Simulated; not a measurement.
Results of a calculation; reference values are marked as such.
Kinetic energies: the exact non-interacting value of the Kohn-Sham orbitals and orbital-free approximations, in hartree. Species: Co4+ [Ar] 3d5; Ar3+ [Ne] 3s2 3p3; Yb [Xe] 4f14 6s2; Cs4+ [Kr] 4d10 5s2 5p3; Mt4+ [Rn] 5f14 6d5. Code: a radial shooting solver on a logarithmic mesh with Libxc functionals. Model: non-relativistic Kohn-Sham, r2SCAN, spin-polarised, spherical densities, point nucleus; meta-GGA in the generalised Kohn-Sham scheme. Every spin shell is full or empty, so the densities are truly spherical. Functionals are evaluated on that one density, not self-consistently.

functional	Co4+	Ar3+	Yb	Cs4+	Mt4+
exact	1377.74	523.926	13392.0	7550.30	38380.4
Thomas-Fermi	1288.8	486.87	12738	7160.4	36783
von Weizsacker	711.68	309.48	4968.3	3045.7	12245
TF + vW	2000.5	796.35	17706	10206	49028
TF + vW/5	1431.1	548.76	13732	7769.6	39232
LC94	1378.1	524.93	13386	7554.6	38399
APBEK	1379.4	525.56	13391	7558.2	38404
revAPBEK	1383.1	527.35	13410	7571.0	38449
Perdew 92	1368.0	521.32	13291	7499.5	38147
Thakkar	1372.6	523.62	13285	7503.9	38056
Pearson	1360.3	516.36	13267	7482.1	38097
LKT	1720.9	679.12	15630	8949.1	43828
PG1	1651.4	649.39	15138	8647.6	42615
DePristo-Kress	1377.1	524.46	13359	7541.5	38308

Cost: 5 timed runs behind this took 0.19 to 0.46 s of wall time each (median 0.29 s), on one thread (processor not recorded).
